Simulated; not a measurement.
Md4+, configuration [Hg] 5f(5/2: 6, 7/2: 6) 6p(1/2: 1, 3/2: 4) (not the ground configuration).

All-electron calculation, Dirac Kohn-Sham, PBE, spin-unpolarised, spherical densities, finite nucleus; Fermi nuclear charge, rms radius 5.89 fm (estimated from 0.836 A^(1/3) + 0.57 fm). Program: a radial shooting solver on a logarithmic mesh with Libxc functionals.

Energy parts (eV):
part                       energy
total                  -974351.63
kinetic                1263074.92
electron-nucleus      -2576099.45
Hartree                 354194.68
exchange-correlation    -15521.78

Orbitals (lengths in bohr, moments of r in powers of bohr):
orbital  occ.  eigenvalue (eV)   <1/r>  small-component weight
1s1/2       2        -145811.4   146.4                1.59e-01
2s1/2       2        -28286.98   37.89                3.82e-02
2p1/2       2        -27413.92   37.99                3.85e-02
2p3/2       4        -21255.56   25.42                3.12e-02
3s1/2       2        -7378.506   13.61                1.33e-02
3p1/2       2        -6968.258   13.55                1.33e-02
3p3/2       4        -5515.045   10.21                1.11e-02
3d3/2       4        -4869.310   10.11                1.10e-02
3d5/2       6        -4592.290   9.509                1.05e-02
4s1/2       2        -2009.654   5.839                5.00e-03
4p1/2       2        -1817.199   5.737                4.91e-03
4p3/2       4        -1420.947   4.594                4.07e-03
4d3/2       4        -1117.323   4.421                3.85e-03
4d5/2       6        -1047.379   4.209                3.66e-03
4f5/2       6        -647.2667   3.974                3.31e-03
4f7/2       8        -627.7215   3.894                3.24e-03
5s1/2       2        -498.0373   2.655                1.75e-03
5p1/2       2        -417.8134   2.545                1.65e-03
5p3/2       4        -314.3334   2.106                1.33e-03
5d3/2       4        -196.8471   1.888                1.10e-03
5d5/2       6        -181.5607   1.802                1.03e-03
5f5/2       6         -52.0394   1.319                5.91e-04
5f7/2       6         -49.7101   1.283                5.64e-04
6s1/2       2        -106.1583   1.120                4.39e-04
6p1/2       1         -81.3920   1.007                3.62e-04
6p3/2       4         -63.8972  0.8289                2.62e-04

The highest occupied level is 5f7/2 at -49.710 eV. The density falls to 0.001 e/bohr^3 at r = 3.17 bohr. Summed over all electrons, <r^2> = 43.92 bohr^2, which gives a Langevin (diamagnetic) susceptibility term of -34.8 x 10^-6 cm^3/mol.

Run time: the run behind this took 0.32 s (wall time) on one thread (processor not recorded).
